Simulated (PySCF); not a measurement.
Two species compared at the same levels of theory.

First species: C6H9P.
InChI=1S/C6H9P/c1-6-3-4-7(2)5-6/h3-5H,1-2H3

Second species: AlAsH₆.
Z-matrix (Å and degrees, PBE0-D3(BJ)/def2-SVP geometry), rows numbered from 1:
```
Al
As  1  2.6265
H   1  1.6008  2   96.60
H   1  1.6015  2   95.38  3  -119.78
H   1  1.6005  2   96.88  3   120.28
H   2  1.5108  1  121.03  3   -63.75
H   2  1.5106  1  119.29  3   175.42
H   2  1.5106  1  118.96  3    56.68
```

Levels: B3LYP/def2-SVPD for dipole moment, HOMO energy, LUMO energy, HOMO–LUMO gap, static isotropic polarisability and electronic spatial extent ⟨r²⟩ about the centre of nuclear charge; TDDFT B3LYP/def2-SVPD for lowest singlet excitation; TDA B3LYP/def2-SVPD for lowest triplet excitation (Tamm–Dancoff); ΔSCF B3LYP/def2-SVPD for vertical ionisation energy; PBE0-D3(BJ)/def2-SVP for rotational constant A and rotational constant C. Geometries: PBE0-D3(BJ)/def2-SVP. Each structure is a single optimised conformer of the isolated species, non-relativistic unless stated; the electronic structure was computed with PySCF and density fitting.

Question: Which has the higher HOMO energy?

Answer: The first: -6.25 eV against -7.69 eV, a difference of 1.44 eV.

Question: Which has the higher LUMO energy?

Answer: The second: -0.79 eV against -1.26 eV, a difference of 0.47 eV.

Question: Which of the two has the higher T1 energy, and by how much?

Answer: The second: 5.76 eV against 3.00 eV, a difference of 2.76 eV.

Question: Which has the higher rotational constant A?

Answer: The second: 39.316 GHz against 4.668 GHz, a difference of 34.648 GHz.

Question: Which has the higher S1 energy?

Answer: The second: 6.03 eV against 4.43 eV, a difference of 1.60 eV.

Question: Which has the higher dipole moment?

Answer: The second: 3.73 D against 1.13 D, a difference of 2.60 D.

Question: Which has the higher vertical ionisation energy?

Answer: The second: 10.09 eV against 8.23 eV, a difference of 1.86 eV.

Question: Which has the higher static isotropic polarisability?

Answer: The first: 97.7 au against 70.2 au, a difference of 27.5 au.

On the first: In wavenumbers S1 is 35700 cm⁻¹ (1 eV = 8065.54 cm⁻¹). The dipole equals about 3.8 × 10⁻³⁰ C·m (1 D = 3.33564 × 10⁻³⁰ C·m).

On the second: The ΔSCF ionisation energy exceeds −ε(HOMO) by 2.40 eV with B3LYP. S1 lies 0.87 eV below the HOMO–LUMO gap. Relativistic effects, spin–orbit coupling among them, are left out although an element past zinc is present.

Wall times with 8 to 16 atoms in the input: PBE0-D3(BJ)/def2-SVP geometry optimisation (2 runs), 18 to 83 s each; TDDFT B3LYP/def2-SVPD (2 runs), 25 s to 3.4 min each. They ran on one thread of Arm Neoverse V1 (where recorded). This isn't a like-for-like benchmark. Some hosts were shared with other jobs, which can slow a run.
